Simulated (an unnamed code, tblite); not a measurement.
Cost and result up the ladder for CoH(CO)4 (C₄HCoO₄) (10 atoms). Total charge 0; singlet. Geometry: r2SCAN-D4/def2-SVP.

```tsv
atom	x (Å)	y (Å)	z (Å)
Co1	0.033	-0.010	0.057
H2	0.765	-0.228	1.318
C3	-0.853	0.254	-1.471
O4	-1.421	0.423	-2.451
C5	-1.328	-0.396	1.131
O6	-2.165	-0.652	1.873
C7	1.086	-1.353	-0.434
O8	1.791	-2.221	-0.692
C9	0.789	1.586	0.246
O10	1.304	2.596	0.422
```

The unnamed code on 4 threads of Arm Neoverse V2 on a shared host; xTB runs through tblite. Times are rough, summed over both states, and most runs start from the orbitals of an earlier one. ωB97M-V/def2-TZVP serves as the yardstick here, not as an exact answer. The other state is a triplet at its own geometry.

The xTB rows come from tblite.

Run but left out: HF/def2-TZVP, MP2/def2-TZVP (singlet: restricted singlet, unstable towards broken spin symmetry); BHLYP-D4/def2-TZVP (singlet: restricted singlet, unstable in another Hartree–Fock run and untested here).

xTB has no spin-polarisation term.

| level | functions | wall time | triplet − singlet (eV) | difference from ωB97M-V/def2-TZVP (eV) |
| --- | --- | --- | --- | --- |
| GFN2-xTB | 42 | – | 2.57 | 0.83 |
| GFN1-xTB | 43 | – | 2.93 | 1.19 |
| PBE-D4/def2-TZVP | 299 | 11 s | 2.30 | 0.56 |
| r2SCAN-D4/def2-TZVP (with forces) | 299 | 26 s | 2.06 | 0.32 |
| PBE0-D4/def2-TZVP | 299 | 29 s | 1.74 | 0.00 |
| CAM-B3LYP-D4/def2-TZVP | 299 | 31 s | 1.73 | -0.01 |
| r2SCAN0-D4/def2-TZVP | 299 | 42 s | 1.47 | -0.27 |
| ωB97M-V/def2-TZVP | 299 | 73 s | 1.74 | 0.00 |
